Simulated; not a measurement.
Minus the highest occupied eigenvalue as an estimate of the ionisation energy, Fm20+ to Fm39+. The LB94 potential has the -1/r tail that LDA and GGA lack but no energy functional. All-electron calculation, Dirac Kohn-Sham, LB94 model potential, spin-unpolarised, spherical densities, finite nucleus; open shells fill j = l - 1/2 first; Fermi nuclear charge, rms radius 5.89 fm (estimated from 0.836 A^(1/3) + 0.57 fm). Program: a radial shooting solver on a logarithmic mesh with Libxc functionals.

| species | configuration | HOMO | -e(HOMO) (eV) | <r> (bohr) | IE, NIST (eV) | kind |
|---|---|---|---|---|---|---|
| Fm20+ | [Hg] | 6s1/2 | 442.41 | 1.02 | 430 | theory |
| Fm21+ | [Xe] 4f14 5d10 6s1 | 6s1/2 | 465.98 | 1.01 | 453 | theory |
| Fm22+ | [Xe] 4f14 5d10 | 5d5/2 | 617.51 | 0.695 | 616 | theory |
| Fm23+ | [Xe] 4f14 5d9 | 5d5/2 | 650.32 | 0.689 | 647 | theory |
| Fm24+ | [Xe] 4f14 5d8 | 5d5/2 | 683.57 | 0.683 | 680 | theory |
| Fm25+ | [Xe] 4f14 5d7 | 5d5/2 | 717.25 | 0.677 | 716 | theory |
| Fm26+ | [Xe] 4f14 5d6 | 5d5/2 | 751.37 | 0.671 | 749 | theory |
| Fm27+ | [Xe] 4f14 5d5 | 5d5/2 | 785.91 | 0.665 | 782 | theory |
| Fm28+ | [Xe] 4f14 5d4 | 5d3/2 | 840.60 | 0.643 | 837 | theory |
| Fm29+ | [Xe] 4f14 5d3 | 5d3/2 | 876.78 | 0.638 | 871 | theory |
| Fm30+ | [Xe] 4f14 5d2 | 5d3/2 | 913.40 | 0.632 | 909 | theory |
| Fm31+ | [Xe] 4f14 5d1 | 5d3/2 | 950.47 | 0.627 | 944 | theory |
| Fm32+ | [Xe] 4f14 | 5p3/2 | 1115.1 | 0.602 | 1110 | theory |
| Fm33+ | [Kr] 4d10 4f14 5s2 5p5 | 5p3/2 | 1154.2 | 0.598 | 1150 | theory |
| Fm34+ | [Kr] 4d10 4f14 5s2 5p4 | 5p3/2 | 1193.6 | 0.594 | 1190 | theory |
| Fm35+ | [Kr] 4d10 4f14 5s2 5p3 | 5p3/2 | 1233.6 | 0.590 | 1230 | theory |
| Fm36+ | [Kr] 4d10 4f14 5s2 5p2 | 5p1/2 | 1402.8 | 0.532 | 1370 | theory |
| Fm37+ | [Kr] 4d10 4f14 5s2 5p1 | 5p1/2 | 1447.2 | 0.529 | 1420 | theory |
| Fm38+ | [Kr] 4d10 4f14 5s2 | 5s1/2 | 1575.6 | 0.519 | 1550 | theory |
| Fm39+ | [Kr] 4d10 4f14 5s1 | 5s1/2 | 1621.6 | 0.517 | 1600 | theory |

Reference values: NIST Atomic Spectra Database (exp. = measured, semi-emp. = semi-empirical, theory = theoretical value adopted there). Spin polarisation and multiplet splitting are left out.

Beside tabulated values, note that spin-unpolarised runs miss the spin-polarisation part of the exchange energy of open shells.

Timing: 20 timed runs behind this took 0.12 to 0.17 s of wall time each (median 0.15 s), on one thread (processor not recorded).
